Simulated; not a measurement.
# Match the barriers

Saddle point of C2H10Si2, closed shell (C₂H₁₀Si₂ (C[SiH](C)[SiH3]) → CH₆Si₂ ([CH2][SiH][SiH3]) + CH₄; bonds formed: C2–H4; bonds broken: Si1–C2, C3–H4), PBE0-D4/def2-TZVP structure:

```
14
angstrom
Si -0.4814 0.5914 -0.2804
C 1.5433 0.4056 0.5510
C -0.0803 0.3847 -1.9736
H 1.1062 0.3556 -0.7220
H -0.7176 1.9509 0.2814
Si -1.4523 -1.1239 0.9907
H 1.1051 0.8229 1.4657
H 1.8790 -0.6133 0.7458
H 2.3903 1.0487 0.2940
H -0.2622 -0.5643 -2.4671
H -0.0203 1.2462 -2.6309
H -1.1249 -1.0082 2.4376
H -2.9283 -1.0631 0.8187
H -0.9567 -2.4332 0.4891
```

Basis: def2-TZVPP, with def2-QZVPP for the basis limit; cores frozen in the correlated methods. B3LYP uses VWN-RPA correlation. Extrapolation: Hartree–Fock as exp(−7.88 √X), correlation as X^−2.97. Four methods, as single points on the PBE0-D4 structures, gave these electronic barriers from the start structure: 89.77, 94.55, 101.41, 112.13 kcal/mol.

The methods were, in alphabetical order, B3LYP-D4, BHLYP-D4, BLYP-D4, HF. Which gave which? (Judge from chemistry; the calculation decides.)

The calculation gives: BLYP-D4 89.77; B3LYP-D4 94.55; BHLYP-D4 101.41; HF 112.13 kcal/mol. For comparison, CCSD(T) at an estimated basis limit (MP2 extrapolated from triple and quadruple zeta, plus CCSD(T) − MP2 in triple zeta) gives 96.14 kcal/mol.

The T1 diagnostic stays at or below 0.013. The restricted Hartree–Fock reference is unstable towards an unrestricted one at one or more of these structures.

Labels in which every atom is bracketed show which atoms are joined, not bond orders.

For scale, one of the runs: CCSD(T)/def2-TZVPP, 286 basis functions, launched by `dft run in.yaml --threads 8 --pin off --events-out ev --progress --plain --max-ram 19148MiB`. The run took 80 s on 8 CPU threads of an Arm Neoverse V2 (shared host), with 8.2 GiB of host memory at its peak.
